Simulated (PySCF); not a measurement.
Al(F)(NCO)(OH) (CHAlFNO₂), SMILES [OH][Al]([F])[N]=C=O. Atoms are numbered in the order given.

```xyz
7

Al    -0.0214     0.9233     0.0000
F     -1.5030     1.6558     0.0000
N      0.0468    -0.8381     0.0000
C      0.0347    -2.0413     0.0000
O      0.0329    -3.2119     0.0000
O      1.3430     1.9093     0.0000
H      2.2618     1.6296     0.0000
```

Coordinates come from a B3LYP-D3(BJ)/def2-SVP optimisation. The structure was generated by enumeration; whether it is a known compound was not checked. One conformer was computed; it need not be the lowest.

All values below come from PBE/def2-TZVP run with PySCF.

Atomic charges (e):

| atom | meta-Löwdin | Mulliken | Löwdin | IAO |
|---|---|---|---|---|
| Al1 | 1.27 | 0.59 | -0.07 | 1.41 |
| F2 | -0.51 | -0.30 | 0.01 | -0.55 |
| N3 | -0.50 | -0.18 | 0.09 | -0.60 |
| C4 | 0.46 | 0.22 | -0.35 | 0.50 |
| O5 | -0.32 | -0.17 | 0.21 | -0.34 |
| O6 | -0.75 | -0.48 | -0.08 | -0.80 |
| H7 | 0.36 | 0.32 | 0.19 | 0.38 |
